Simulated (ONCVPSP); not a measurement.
## Ra (Z = 88) ONCV: all-electron and pseudo phase curves

| Quantity | Value |
| --- | --- |
| Element | radium (Ra) |
| Generator | ONCVPSP 4.0.1 |
| Type | optimised norm-conserving Vanderbilt (ONCV) |
| Functional | PW91 |
| Relativity | scalar-relativistic |
| Frozen core | [Xe] 4f14 5d10 |
| Valence charge | 10 |
| Reference configuration | 6s2 6p6 7s1 (charge +1) |
| Partial waves | 6s+7s: rc 2.30 bohr, ncon 3, nbas 6, qcut 4 1/bohr, 2 projectors; 6p: rc 3.00 bohr, ncon 3, nbas 7, qcut 5.7 1/bohr, 2 projectors, debl 1.6 Ha; d scattering state at 0.04 Ha: rc 3.20 bohr, ncon 5, nbas 8, qcut 3.1 1/bohr, 2 projectors, debl 1.6 Ha; f scattering state at 0.14 Ha: rc 3.00 bohr, ncon 4, nbas 8, qcut 3.6 1/bohr, 2 projectors, debl 1.5 Ha |
| Local potential | polynomial inside 1.75 bohr (lpopt 5, dvloc0 -1 Ha) |
| Core correction | none |

In the d channel the program set the typed energies aside and used 0.050, 1.650 Ha. In the f channel the program set the typed energies aside and used -0.087, 1.413 Ha.

The phase is arctan(r·R′/R) of the radial function R(r), unwrapped; energies in Ha, scanned from -3 to 5 Ha. A pole is an energy at which the radial function vanishes at the test radius. The pseudo phase is shifted by a multiple of π to meet the all-electron one at the reference energy, and phase errors are pseudo minus all-electron; the curves can meet again beyond the range given. Levels narrower than the energy grid can be missing from the lists of poles. n/a: not evaluated, since a narrow level or a reset projector energy made the automatic matching unsafe.

```json
{"channel": "s", "radius (bohr)": "2.34", "reference energy (Ha)": "-0.28", "poles, all-electron": "-1.04, 4.32", "poles, pseudo": "-1.04, 4.23", "unbroken range about the reference energy with phases within 0.05 rad": "the whole range", "phase error 1 Ha above the reference energy (rad)": "+0.011"}
{"channel": "p", "radius (bohr)": "3.04", "reference energy (Ha)": "-0.82", "poles, all-electron": "-0.60, 2.31", "poles, pseudo": "-0.60, 2.22, 2.95", "unbroken range about the reference energy with phases within 0.05 rad": "below 2.5", "phase error 1 Ha above the reference energy (rad)": "-0.001"}
{"channel": "d", "radius (bohr)": "3.25", "reference energy (Ha)": "0.05", "poles, all-electron": "0.31, 2.98", "poles, pseudo": "0.31, 2.90, 4.16", "unbroken range about the reference energy with phases within 0.05 rad": "n/a", "phase error 1 Ha above the reference energy (rad)": "n/a"}
{"channel": "f", "radius (bohr)": "3.04", "reference energy (Ha)": "-0.09", "poles, all-electron": "0.11, 2.07", "poles, pseudo": "0.10, 1.96, 3.64", "unbroken range about the reference energy with phases within 0.05 rad": "below 0.4", "phase error 1 Ha above the reference energy (rad)": "-0.062"}
```

Note: ghosts flagged at negative energy: s at -1.18 eV; GHOST(+) flagged for p at 73.6 eV. A true bound ghost makes a file unfit for plane-wave use.

Phases in the f channel:

```tsv
E (Ha)	all-electron	pseudo
-2.98	1.415	1.413
-2.76	1.407	1.405
-2.54	1.399	1.397
-2.32	1.390	1.387
-2.10	1.379	1.375
-1.88	1.365	1.361
-1.66	1.349	1.344
-1.44	1.328	1.323
-1.22	1.300	1.294
-1.00	1.261	1.253
-0.78	1.199	1.189
-0.56	1.083	1.067
-0.34	0.744	0.720
-0.12	-0.789	-0.790
0.10	-1.552	-1.564
0.32	-1.825	-1.862
0.54	-2.189	-2.293
0.76	-3.213	-3.395
0.98	-4.135	-4.169
1.20	-4.421	-4.425
1.42	-4.546	-4.546
1.64	-4.619	-4.622
1.86	-4.672	-4.684
2.08	-4.715	-4.751
2.30	-4.755	-4.869
2.52	-4.800	-5.674
2.74	-4.856	-7.565
2.96	-4.946	-7.729
3.18	-5.141	-7.789
3.40	-5.857	-7.825
3.62	-7.163	-7.851
3.84	-7.527	-7.874
4.06	-7.653	-7.896
4.28	-7.718	-7.918
4.50	-7.758	-7.942
4.72	-7.788	-7.970
4.94	-7.811	-8.005
```

Run time: the ONCVPSP run behind this needed 8.4 s of wall time on one thread (processor not recorded).
